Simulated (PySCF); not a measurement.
This PySCF input asks for the NMR shieldings of SMILES Cc1ccc(S)c(O[SiH3])c1, C7H10OSSi; the geometry comes from GFN2-xTB.

```python
import basis_set_exchange as bse
import numpy as np
from pyscf import gto, dft
from pyscf.prop import nmr

atoms = """
C     2.547769   -1.412009   -0.294680
C     1.474180   -0.376343   -0.436455
C     1.656735    0.737400   -1.245782
C     0.654412    1.677146   -1.386905
C    -0.552637    1.523081   -0.722463
S    -1.818816    2.738857   -0.915113
C    -0.754432    0.405356    0.095487
O    -1.941071    0.276249    0.732891
Si   -2.557492   -0.837885    1.748242
C     0.262677   -0.525864    0.225277
H     3.530771   -0.971662   -0.442681
H     2.511837   -1.876800    0.687680
H     2.411887   -2.193668   -1.042851
H     2.590556    0.873141   -1.769894
H     0.796860    2.543573   -2.014333
H    -2.677501    2.121729   -0.108161
H    -1.756066   -0.921818    2.969705
H    -3.866039   -0.236544    1.950131
H    -2.610131   -2.151377    1.105504
H     0.091351   -1.381885    0.861367
"""
names = dict.fromkeys(["C", "S", "O", "Si", "H"], "pcSseg-1")
basis = {el: gto.basis.parse(bse.get_basis(n, elements=[el], fmt="nwchem")) for el, n in names.items()}
mol = gto.M(atom=atoms, basis=basis, charge=0, verbose=0)
mf = dft.RKS(mol, xc="PBE0")
mf.grids.level = 2
mf.grids.alignment = dft.numint.BLKSIZE   # the property module wants whole blocks of grid points
mf.conv_tol = 1e-9
mf.kernel()

calc = nmr.RKS(mf)   # GIAO
C = mf.mo_coeff
Co = C[:, mf.mo_occ > 0]
resp = mf.gen_response(singlet=True, hermi=2)
def vind(x):   # induced exchange potential for any number of trial vectors
    d = np.einsum("pi,xij,qj->xpq", C, 2 * x.reshape(-1, C.shape[1], Co.shape[1]), Co, optimize=True)
    return np.einsum("xpq,pi,qj->xij", resp(d - d.transpose(0, 2, 1)), C, Co, optimize=True).ravel()
mo1, _ = nmr.rhf.solve_mo1(calc, with_cphf=vind)
sigma = calc.kernel(mo1)
for i, s in enumerate(sigma):   # ppm
    w = np.linalg.eigvalsh((s + s.T) / 2)
    print("%2d %-2s iso %8.1f  s11 %8.1f  s22 %8.1f  s33 %8.1f" % (i, mol.atom_pure_symbol(i), w.mean(), *w))
```

Q: What are the results?

A: 
```
 0 C  iso    163.4  s11    142.7  s22    157.7  s33    190.0
 1 C  iso     47.8  s11    -47.8  s22     19.3  s33    172.0
 2 C  iso     59.0  s11    -42.3  s22     55.7  s33    163.5
 3 C  iso     54.7  s11    -48.0  s22     47.6  s33    164.4
 4 C  iso     56.7  s11    -15.8  s22     37.8  s33    148.2
 5 S  iso    581.9  s11    364.4  s22    596.5  s33    784.7
 6 C  iso     32.3  s11    -56.4  s22     36.9  s33    116.5
 7 O  iso    244.7  s11    166.6  s22    253.5  s33    314.1
 8 Si iso    390.9  s11    353.2  s22    356.7  s33    462.6
 9 C  iso     68.4  s11    -15.5  s22     65.0  s33    155.8
10 H  iso     29.5  s11     24.4  s22     28.6  s33     35.4
11 H  iso     29.5  s11     24.2  s22     29.3  s33     34.9
12 H  iso     29.0  s11     25.6  s22     26.2  s33     35.3
13 H  iso     24.7  s11     20.9  s22     24.9  s33     28.2
14 H  iso     24.3  s11     19.6  s22     24.1  s33     29.2
15 H  iso     26.7  s11     16.9  s22     28.7  s33     34.5
16 H  iso     26.5  s11     23.3  s22     24.6  s33     31.5
17 H  iso     26.6  s11     22.1  s22     25.8  s33     31.9
18 H  iso     26.5  s11     23.3  s22     24.6  s33     31.5
19 H  iso     25.1  s11     20.4  s22     24.1  s33     30.8
```

These numbers come from an equivalent density-fitted implementation of the same equations, which agrees with the script to about 0.01 ppm for H and up to a few tenths of a ppm for heavy atoms, so last digits may differ.

Q: Turn these shieldings into chemical shifts. Chemical shifts δ = σref − σ; TMS for 13C (σ = 186.93 ppm) and 29Si (σ = 349.16 ppm) and 1H (σ = 31.72 ppm); 33S (σ = 503.73 ppm) vs CS2; H2O for 17O (σ = 336.08 ppm), all at this level.

A: Averaging equivalent atoms: C 6: 154.6; C 1: 139.1; C 3: 132.2; C 4: 130.2; C 2: 127.9; C 9: 118.5; C 0: 23.5; S 5: -78; O 7: 91.4; Si 8: -41.7; H 14: 7.45; H 13: 7.05; H 19: 6.64; H 16/17/18: 5.21; H 15: 5.01; H 10/11/12: 2.41 ppm. Experimental scales use liquid or dissolved standards, which lie at an offset from isolated H2O (liquid H2O: subtract about 36 ppm).

Size and cost of the density-fitted run: 234 basis functions, 76 s wall time on 1 thread of an Arm Neoverse V1, shared host; peak memory 1 GiB.
